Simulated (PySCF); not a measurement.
Someone meant to run B3LYP/6-31+G*, IEF-PCM(water) run with PySCF on C2H5S, charge -1, singlet, at a GFN2-xTB geometry (a state made from the parent by changing its charge).

Input for PySCF:
```python
from pyscf import gto, scf, dft, solvent

mol = gto.Mole()
mol.atom = '''
    C     1.591791   -0.330972   -0.079150
    C     0.130082   -0.749452   -0.192358
    S    -1.003343    0.614645    0.154369
    H     1.792451    0.037144    0.926514
    H     2.268076   -1.167508   -0.291852
    H     1.798903    0.476465   -0.780779
    H    -0.071848   -1.570313    0.512938
    H    -0.065345   -1.127565   -1.207675
'''
mol.basis = '6-31+g*'
mol.charge = -1
mol.spin = 0
mol.verbose = 3
mol.build()

mf = dft.RKS(mol)
mf.xc = 'b3lyp'
mf = mf.PCM()
mf.with_solvent.method = 'IEF-PCM'
mf.with_solvent.eps = 'water'
mf.kernel()
```

It wrote (shortened):

```
WARN: PCM is an experimental feature. It is still in testing.
Features and APIs may be changed in the future.

Traceback (most recent call last):
  File "input.py", line 25, in <module>
  File "<string>", line 2, in kernel
  File "site-packages/pyscf/scf/hf.py", line 2099, in scf
  File "site-packages/pyscf/scf/hf.py", line 132, in kernel
  File "site-packages/pyscf/solvent/_attach_solvent.py", line 88, in get_veff
  File "site-packages/pyscf/solvent/ddcosmo.py", line 764, in kernel
  File "site-packages/pyscf/solvent/pcm.py", line 470, in _get_vind
  File "site-packages/pyscf/solvent/pcm.py", line 433, in build
TypeError: unsupported operand type(s) for -: 'str' and 'float'
```

**Question.** Why isn't this the intended calculation, and what should change?

**Answer.** Eps was given the solvent's name. The run stops with an error: `TypeError: unsupported operand type(s) for -: 'str' and 'float'`. Mend: 78.3553.
```diff
 mf.with_solvent.method = 'IEF-PCM'
-mf.with_solvent.eps = 'water'
+mf.with_solvent.eps = 78.3553
 mf.kernel()
```
The mended run converges to -477.54659 Eh.
